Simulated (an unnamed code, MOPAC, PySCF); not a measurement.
Series diradicals and antiaromatic rings, computed as singlets and as triplets. All species are isolated molecules in the gas phase. One relaxed conformer stands for each flexible species; it need not be the lowest. Strings in code marks are SMILES.

Quantity: adiabatic spin-state energy, in kcal/mol. HF references are unrestricted for open shells and restricted for singlets. The restricted reference of `C1=CC=C1`, `[CH2]S[CH2]` and `B1C=CC=C1` is unstable towards unrestricted orbitals. Semi-empirical values (MOPAC) are differences of heats of formation.

Level 1: frozen-core CCSD(T)/6-31g // B3LYP-D3(BJ)/def2-TZVP (unnamed code)
Level 2: PBE-D3(BJ)/def2-TZVP // B3LYP-D3(BJ)/def2-TZVP (PySCF)
Level 3: HF/STO-3G // B3LYP-D3(BJ)/def2-TZVP (PySCF)
Level 4: AM1 // B3LYP-D3(BJ)/def2-TZVP (MOPAC)

```json
[
 {"species": "`B1C=CC=C1`: multiplicity 3 minus multiplicity 1", "level 1": "23.4", "level 2": "18.0", "level 3": "6.26", "level 4": "17.0"},
 {"species": "`C1=CC=C1`: multiplicity 3 minus multiplicity 1", "level 1": "14.7", "level 2": "5.32", "level 3": "-4.31", "level 4": "-1.34"},
 {"species": "`[CH2]S[CH2]`: multiplicity 3 minus multiplicity 1", "level 1": "6.72", "level 2": "29.9", "level 3": "-59.8", "level 4": "0.81"}
]
```
